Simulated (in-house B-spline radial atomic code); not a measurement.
# Cf¹⁸⁺: [Xe] 4f14 (5d3/2)3 (5d5/2)6 5f1 6s2 (with a hole in an inner shell)

Method: Dirac-Hartree-Fock, average of the jj configuration, Fermi nucleus of rms radius 5.84348 fm. Calculated with an all-electron radial atomic-structure program (B-spline basis).

Screening seen three ways: the hydrogenic charge with the same mean radius, Z_r = [3n² - l(l+1)]/(2<r>), the one with the same energy, Z_e = n√(-2ε), and Slater's rules. Values are occupation-weighted means over j. An effective charge above Z reflects the relativistic contraction of the inner shells.

```json
{"shell": "1s", "electrons": "2", "ε (eV)": "-136360", "<r> (bohr)": "0.0124", "Z_r": "120.96", "Z_e": "100.11", "Slater": "97.70"}
{"shell": "2s", "electrons": "2", "ε (eV)": "-26615", "<r> (bohr)": "0.05115", "Z_r": "117.31", "Z_e": "88.46", "Slater": "93.85"}
{"shell": "2p", "electrons": "6", "ε (eV)": "-22196", "<r> (bohr)": "0.04843", "Z_r": "103.24", "Z_e": "80.78", "Slater": "93.85"}
{"shell": "3s", "electrons": "2", "ε (eV)": "-7231.8", "<r> (bohr)": "0.1335", "Z_r": "101.15", "Z_e": "69.16", "Slater": "86.75"}
{"shell": "3p", "electrons": "6", "ε (eV)": "-5987.8", "<r> (bohr)": "0.1381", "Z_r": "90.50", "Z_e": "62.94", "Slater": "86.75"}
{"shell": "3d", "electrons": "10", "ε (eV)": "-4787.6", "<r> (bohr)": "0.1279", "Z_r": "82.10", "Z_e": "56.28", "Slater": "76.85"}
{"shell": "4s", "electrons": "2", "ε (eV)": "-2237.1", "<r> (bohr)": "0.2881", "Z_r": "83.31", "Z_e": "51.29", "Slater": "70.25"}
{"shell": "4p", "electrons": "6", "ε (eV)": "-1818.6", "<r> (bohr)": "0.3099", "Z_r": "74.23", "Z_e": "46.25", "Slater": "70.25"}
{"shell": "4d", "electrons": "10", "ε (eV)": "-1366.6", "<r> (bohr)": "0.3228", "Z_r": "65.06", "Z_e": "40.09", "Slater": "58.85"}
{"shell": "4f", "electrons": "14", "ε (eV)": "-934.85", "<r> (bohr)": "0.3137", "Z_r": "57.38", "Z_e": "33.16", "Slater": "47.45"}
{"shell": "5s", "electrons": "2", "ε (eV)": "-805.54", "<r> (bohr)": "0.5829", "Z_r": "64.34", "Z_e": "38.47", "Slater": "40.35"}
{"shell": "5p", "electrons": "6", "ε (eV)": "-662.05", "<r> (bohr)": "0.6444", "Z_r": "56.64", "Z_e": "34.88", "Slater": "40.35"}
{"shell": "5d", "electrons": "9", "ε (eV)": "-496.18", "<r> (bohr)": "0.7244", "Z_r": "47.62", "Z_e": "30.19", "Slater": "27.20"}
{"shell": "6s", "electrons": "2", "ε (eV)": "-370.23", "<r> (bohr)": "1.084", "Z_r": "49.84", "Z_e": "31.30", "Slater": "22.35"}
{"shell": "5f", "electrons": "1", "ε (eV)": "-350.34", "<r> (bohr)": "0.8376", "Z_r": "37.61", "Z_e": "25.37", "Slater": "21.00"}
```

The least bound orbital is 5f7/2 at -350 eV, while the most diffuse is 6s1/2 (<r> = 1.084 bohr against 0.8408 bohr): energy order and size order differ. The part-filled 5d shell lies below the filled 6s shell in orbital energy.

For the 1s electron the small component carries 14.8 % of the norm, the zero-frequency Breit interaction raises the level by 639.2 eV, self-energy by 455.3 eV, and vacuum polarisation lowers it by 125.2 eV.

The calculation behind this took 1.3 s (wall time) on one thread (processor not recorded).
